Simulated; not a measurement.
`CB(F)BCl` + `CCC` → `CC(C)BCl` + `CBF` at 700 K and 1 bar (formal exchange of groups at a B–B bond).

Program: an electronic-structure code. Geometries: PBE0-D4/def2-TZVP. ΔE: electronic, gas phase. CCSD(T)/CBS is the MP2 limit (def2-TZVPP, def2-QZVPP) plus CCSD(T) − MP2 in def2-TZVPP, frozen cores. This one scheme is used for every species. One conformer a species, not always the lowest.

| species | CCSD(T)/CBS energy (Eh) | H − E (kJ/mol) | S (J/(mol·K)) |
| --- | --- | --- | --- |
| `CB(F)BCl` | -649.69946 | 219.1 | 455.6 |
| `CCC` | -118.98051 | 329.4 | 356.3 |
| `CC(C)BCl` | -603.58867 | 362.8 | 470.2 |
| `CBF` | -165.10297 | 181.4 | 343.0 |

H − E and S are ideal-gas, rigid-rotor, harmonic terms from PBE0-D4/def2-TZVP, for one conformer and one mirror image of each species. 1 Eh = 2625.50 kJ/mol, R = 8.31446 J/(mol·K).

By hand: ΔE, ΔH, ΔS and ΔG.

ΔE = (-603.58867) + (-165.10297) − (-649.69946) − (-118.98051) = -0.01167 Eh = -30.6 kJ/mol. Δ(H − E) = 362.8 + 181.4 − 219.1 − 329.4 = -4.3, so ΔH = -34.9 kJ/mol. ΔS = 470.2 + 343.0 − 455.6 − 356.3 = 1.3 J/(mol·K). ΔG = -34.9 − 700 × (1.3)/1000 = -35.8 kJ/mol.

By hand: the equilibrium constant, and the temperature at which ΔG would vanish if ΔH and ΔS stayed fixed.

log₁₀ K = −ΔG/(RT ln 10) = 2.7. ΔH and −TΔS have one sign here, so there is no such temperature.

The number of gas molecules stays the same, so ΔS is small and ΔH decides. A doubt of 5 kJ/mol in ΔE shifts log₁₀ K by 0.4 here. Other conformers and mirror images would add mixing entropy, several J/(mol·K) or more a flexible species. Modes under 60 cm⁻¹, often nearly free rotors, make the harmonic entropy too high. These are equilibria of isolated gas molecules and say nothing of rates. Largest T1 diagnostic: 0.013 (customary marks: 0.02 for closed shells, 0.045 for open ones).

ΔS is within the doubt of such terms, so its sign, and with it that verdict, could turn.

Wall-clock times of runs on species here (7 to 13 atoms): PBE0-D4/def2-TZVPP single point (4 runs), 1.7 to 4.8 s each; MP2/def2-QZVPP single point (3 runs), 22 to 32 s each; PBE0-D4/def2-TZVP relaxation (4 runs), 12 s to 5.4 min each; PBE0-D4/def2-TZVP vibrational analysis (4 runs), 48 s to 3.2 min each. They ran on 2 to 4 threads of AMD EPYC 7R13 or Arm Neoverse V1 (where recorded). Some hosts were shared, so the times are rough. The program was a development build.
